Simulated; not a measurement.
Values are calculated unless marked as measured or tabulated.
Species: Cm+. Configuration: [Rn] 5f7 7s2 (the NIST ground configuration).

Code: a radial shooting solver on a logarithmic mesh with Libxc functionals. Model: Dirac Kohn-Sham, LDA (Slater exchange, Perdew-Zunger correlation), spin-unpolarised, spherical densities, point nucleus; open shells fill j = l - 1/2 first.

Energy parts (eV):
total: -853100.63
kinetic: 1074031.25
electron-nucleus: -2228654.23
Hartree: 315203.06
exchange-correlation: -13680.71

Orbitals (lengths in bohr, moments of r in powers of bohr; r(90%) holds 90 % of the orbital's charge):
1s1/2: occ. 2; eigenvalue (eV) -128556.1; r(90%) 0.0238; <r> 0.01279; small-component weight 1.41e-01
2s1/2: occ. 2; eigenvalue (eV) -24413.31; r(90%) 0.0839; <r> 0.05284; small-component weight 3.35e-02
2p1/2: occ. 2; eigenvalue (eV) -23569.73; r(90%) 0.0724; <r> 0.04255; small-component weight 3.37e-02
2p3/2: occ. 4; eigenvalue (eV) -18830.04; r(90%) 0.0868; <r> 0.05335; small-component weight 2.79e-02
3s1/2: occ. 2; eigenvalue (eV) -6253.636; r(90%) 0.204; <r> 0.1379; small-component weight 1.16e-02
3p1/2: occ. 2; eigenvalue (eV) -5870.980; r(90%) 0.196; <r> 0.1292; small-component weight 1.15e-02
3p3/2: occ. 4; eigenvalue (eV) -4766.656; r(90%) 0.223; <r> 0.1486; small-component weight 9.84e-03
3d3/2: occ. 4; eigenvalue (eV) -4172.245; r(90%) 0.199; <r> 0.1278; small-component weight 9.74e-03
3d5/2: occ. 6; eigenvalue (eV) -3953.872; r(90%) 0.206; <r> 0.1334; small-component weight 9.33e-03
4s1/2: occ. 2; eigenvalue (eV) -1639.760; r(90%) 0.428; <r> 0.2986; small-component weight 4.28e-03
4p1/2: occ. 2; eigenvalue (eV) -1465.546; r(90%) 0.430; <r> 0.2962; small-component weight 4.17e-03
4p3/2: occ. 4; eigenvalue (eV) -1171.174; r(90%) 0.482; <r> 0.3340; small-component weight 3.51e-03
4d3/2: occ. 4; eigenvalue (eV) -897.4086; r(90%) 0.487; <r> 0.3289; small-component weight 3.30e-03
4d5/2: occ. 6; eigenvalue (eV) -844.1350; r(90%) 0.502; <r> 0.3399; small-component weight 3.15e-03
4f5/2: occ. 6; eigenvalue (eV) -483.2887; r(90%) 0.502; <r> 0.3251; small-component weight 2.81e-03
4f7/2: occ. 8; eigenvalue (eV) -468.9021; r(90%) 0.509; <r> 0.3304; small-component weight 2.75e-03
5s1/2: occ. 2; eigenvalue (eV) -379.6704; r(90%) 0.865; <r> 0.6132; small-component weight 1.44e-03
5p1/2: occ. 2; eigenvalue (eV) -309.7761; r(90%) 0.903; <r> 0.6347; small-component weight 1.34e-03
5p3/2: occ. 4; eigenvalue (eV) -236.0189; r(90%) 1.02; <r> 0.7151; small-component weight 1.10e-03
5d3/2: occ. 4; eigenvalue (eV) -134.2814; r(90%) 1.15; <r> 0.7900; small-component weight 8.95e-04
5d5/2: occ. 6; eigenvalue (eV) -123.2984; r(90%) 1.19; <r> 0.8179; small-component weight 8.43e-04
5f5/2: occ. 6; eigenvalue (eV) -15.0290; r(90%) 1.94; <r> 1.211; small-component weight 4.20e-04
5f7/2: occ. 1; eigenvalue (eV) -13.6340; r(90%) 2.01; <r> 1.249; small-component weight 3.99e-04
6s1/2: occ. 2; eigenvalue (eV) -63.5859; r(90%) 1.91; <r> 1.346; small-component weight 3.54e-04
6p1/2: occ. 2; eigenvalue (eV) -42.8966; r(90%) 2.16; <r> 1.498; small-component weight 2.84e-04
6p3/2: occ. 4; eigenvalue (eV) -30.8735; r(90%) 2.53; <r> 1.749; small-component weight 2.08e-04
7s1/2: occ. 2; eigenvalue (eV) -10.7513; r(90%) 4.96; <r> 3.456; small-component weight 5.22e-05

The highest occupied level is 7s1/2 at -10.751 eV. The density falls to 0.001 e/bohr^3 at r = 4.79 bohr. For comparison, the ionisation energy in NIST's Atomic Spectra Database is 12.4 eV (semi-empirical). In exact Kohn-Sham theory the highest level is minus the ionisation energy, but local and semilocal functionals leave it too shallow, through self-interaction and a potential that decays too fast; potentials with the right tail come closer.

Beside tabulated values, note that spin-unpolarised runs miss the spin-polarisation part of the exchange energy of open shells.

Timing: the calculation behind this took 0.22 s of wall time on one thread of Arm Neoverse V2. The host was shared with other jobs, which can slow a run.
